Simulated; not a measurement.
Ionisation ladder of dubnium, from Db IV to Db XII. Each ion is in the ground configuration listed by NIST, and IE = E(next ion) - E(this ion). Calculated with a radial shooting solver on a logarithmic mesh with Libxc functionals: scalar-relativistic Kohn-Sham, r2SCAN, spin-polarised, spherical densities, finite nucleus; open shells are filled with parallel spins first (spin-orbit coupling, left out, can overturn this in heavy ions); meta-GGA in the generalised Kohn-Sham scheme; Fermi nuclear charge, rms radius 5.96 fm (estimated from 0.836 A^(1/3) + 0.57 fm).

species  configuration  IE, Delta-SCF (eV)  -e(HOMO) (eV)     HOMO  <r> HOMO (bohr)  IE, NIST (eV)    kind  error (eV)
Db IV    [Rn] 5f14 6d2              33.019         27.933    6d up             2.04             33  theory      +0.019
Db V     [Rn] 5f14 6d1              43.558         38.236    6d up             1.94             43  theory      +0.558
Db VI        [Rn] 5f14              87.289         77.269       5f            0.885             86  theory      +1.289
Db VII       [Rn] 5f13              107.88         97.385  5f down            0.866             99  theory        +9.0
Db VIII      [Rn] 5f12              129.36         118.44  5f down            0.849            126  theory        +3.4
Db IX        [Rn] 5f11              151.66         140.36  5f down            0.833            145  theory        +6.6
Db X         [Rn] 5f10              174.72         162.12  6p down             1.25            172  theory        +2.7
Db XI         [Rn] 5f9              198.47         181.68  6p down             1.23            196  theory        +2.5
Db XII        [Rn] 5f8              222.88         201.76  6p down             1.20            221  theory        +2.0

Reference values: NIST Atomic Spectra Database (exp. = measured, semi-emp. = semi-empirical, theory = theoretical value adopted there). The ionisation energy per charge of the ion left behind rises most, in proportion, at Db VI ([Rn] 5f14), from 8.712 to 14.548 eV. Open shells are spherical and high-spin; term and fine-structure splittings are not resolved. Spin-orbit splitting is averaged out at the scalar-relativistic level.

Cost: 10 timed runs behind this needed 0.27 to 2.8 s of wall time each (median 0.29 s), on one thread (processor not recorded).
